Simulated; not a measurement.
Program: an electronic-structure code.

Input file:

```yaml
crystal:
  periodic: [false, false, false]
  atoms:
    - { symbol: W, position_ang: [-0.171814, -0.252154, 0.096864] }
    - { symbol: Cl, position_ang: [-0.263089, -0.332441, 2.334506] }
    - { symbol: H, position_ang: [1.337303, 0.003213, -0.583164] }
    - { symbol: H, position_ang: [0.070557, 1.258546, -0.584648] }
    - { symbol: H, position_ang: [-1.515304, 0.444043, -0.619482] }
    - { symbol: H, position_ang: [0.54214, -1.590798, -0.611547] }
    - { symbol: H, position_ang: [-1.226403, -1.318826, -0.64574] }
    - { symbol: P, position_ang: [2.761676, 2.485983, 1.662633] }
    - { symbol: H, position_ang: [2.904617, 1.071689, 1.528676] }
    - { symbol: H, position_ang: [2.064474, 2.614127, 0.421943] }
    - { symbol: H, position_ang: [1.557942, 2.376218, 2.42446] }
basis:
  gaussian: { orbitals: def2-SVP }
hamiltonian:
  xc: pbe0
  dispersion: d4
neb:
  order_check: false
  images: 9
  f_tol: 0.05
  max_iterations: 8
  initial_path: linear
  final_atoms:
    - { symbol: W, position: [0.33341685, 0.06806715, -0.56163581] }
    - { symbol: Cl, position: [-0.13273065, 0.64504212, 3.62599107] }
    - { symbol: H, position: [1.50674676, -0.70419364, 0.34536832] }
    - { symbol: H, position: [-0.26104738, 1.58116034, -0.1707051] }
    - { symbol: H, position: [-1.18180043, 0.14177695, 0.14850613] }
    - { symbol: H, position: [-0.16515828, -1.1734648, 0.4462796] }
    - { symbol: H, position: [0.41108031, -0.25870129, -2.26988111] }
    - { symbol: P, position: [1.82852923, 1.47433667, 0.54174539] }
    - { symbol: H, position: [3.20469066, 1.12406657, 0.52918235] }
    - { symbol: H, position: [1.88007763, 2.83586529, 0.14129952] }
    - { symbol: H, position: [0.63829431, 1.02564464, 2.64835065] }
```

Run as:

```bash
$ dft run input.yaml --threads 2 --pin off --max-ram 3072MiB --backend cpu --events-out ev --progress --plain --runs-dir out
```

Does this input run?

The program refused the input.

```
Error: 11 input errors — fix all and re-run
  1. invalid value for `neb.final_atoms`: atom 0 takes position alone, and under basis.gaussian position_ang alone
  2. invalid value for `neb.final_atoms`: atom 1 takes position alone, and under basis.gaussian position_ang alone
  3. invalid value for `neb.final_atoms`: atom 2 takes position alone, and under basis.gaussian position_ang alone
  4. invalid value for `neb.final_atoms`: atom 3 takes position alone, and under basis.gaussian position_ang alone
  5. invalid value for `neb.final_atoms`: atom 4 takes position alone, and under basis.gaussian position_ang alone
  6. invalid value for `neb.final_atoms`: atom 5 takes position alone, and under basis.gaussian position_ang alone
  7. invalid value for `neb.final_atoms`: atom 6 takes position alone, and under basis.gaussian position_ang alone
  8. invalid value for `neb.final_atoms`: atom 7 takes position alone, and under basis.gaussian position_ang alone
  9. invalid value for `neb.final_atoms`: atom 8 takes position alone, and under basis.gaussian position_ang alone
 10. invalid value for `neb.final_atoms`: atom 9 takes position alone, and under basis.gaussian position_ang alone
 11. invalid value for `neb.final_atoms`: atom 10 takes position alone, and under basis.gaussian position_ang alone
```

Time and hardware: a run of the PBE0-D4/def2-SVP path search behind this (11 atoms in its input) lasted 0.05 s of wall time on 2 threads of Intel Xeon Platinum 8259CL (Skylake/Cascade Lake). The host was shared, so the time is rough. The program was a development build.
